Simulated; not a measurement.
Reactions of C2H6SSi (`C=CS[SiH3]`).

Gas-phase electronic energies from the program, PBE0-D4/def2-TZVP geometries. CCSD(T)/CBS is the MP2 limit (def2-TZVPP, def2-QZVPP) plus CCSD(T) − MP2 in def2-TZVPP, frozen cores. This one scheme is used for every species, atoms too. Functionals use def2-TZVPP. Open shells (•) are unrestricted, without spin–orbit coupling. Spin–orbit coupling would lower the free atoms: a little for C, S, Si. One conformer a species, not always the lowest.

```json
{"reaction": "`C=CS[SiH3]` → `CC([SiH3])=S`", "PBE-D4 (eV)": "0.51", "CCSD/CBS(def2) (eV)": "0.54", "B2PLYP (eV)": "0.51", "r2SCAN-D4 (eV)": "0.54", "CCSD(T)/CBS(def2) (eV)": "0.51"}
{"reaction": "`C=CS[SiH3]` → `C[SiH]1CS1`", "PBE-D4 (eV)": "-0.80", "CCSD/CBS(def2) (eV)": "-0.74", "B2PLYP (eV)": "-0.69", "r2SCAN-D4 (eV)": "-0.84", "CCSD(T)/CBS(def2) (eV)": "-0.75"}
{"reaction": "`C=CS[SiH3]` → `C=CS` + `[SiH2]`", "PBE-D4 (eV)": "3.05", "CCSD/CBS(def2) (eV)": "2.96", "B2PLYP (eV)": "2.95", "r2SCAN-D4 (eV)": "3.22", "CCSD(T)/CBS(def2) (eV)": "3.02"}
{"reaction": "`C=CS[SiH3]` + `C[SiH2][AlH][F]` → `C[SiH2][Al]([F])[SiH3]` + `C=CS`", "PBE-D4 (eV)": "0.34", "CCSD/CBS(def2) (eV)": "0.49", "B2PLYP (eV)": "0.49", "r2SCAN-D4 (eV)": "0.44", "CCSD(T)/CBS(def2) (eV)": "0.49"}
{"reaction": "`C=CS[SiH3]` → 2 C• + 6 H• + S• + Si•", "PBE-D4 (eV)": "37.23", "CCSD/CBS(def2) (eV)": "36.17", "B2PLYP (eV)": "36.27", "r2SCAN-D4 (eV)": "36.82", "CCSD(T)/CBS(def2) (eV)": "36.71"}
{"reaction": "`C=CS[SiH3]` + `CCF` → `C=CCCF` + `[SiH3]S`", "PBE-D4 (eV)": "0.00", "CCSD/CBS(def2) (eV)": "-0.12", "B2PLYP (eV)": "-0.07", "r2SCAN-D4 (eV)": "-0.03", "CCSD(T)/CBS(def2) (eV)": "-0.09"}
```

Largest T1 diagnostic: 0.016, for `CC([SiH3])=S`.

Wall times of runs on species here (3 to 13 atoms): PBE-D4/def2-TZVPP single point (10 runs), 0.3 to 6 s each; r2SCAN-D4/def2-TZVPP single point (10 runs), 0.55 to 8 s each; CCSD(T)/def2-TZVPP single point (10 runs), 0.35 s to 4.3 min each; CCSD(T)/def2-QZVPP single point (2 runs), 2.1 s to 5.6 min each. They ran on 2 to 4 threads of various Arm Neoverse and Intel Xeon processors (where recorded). Some hosts were shared, so the times are rough. The program was a development build.
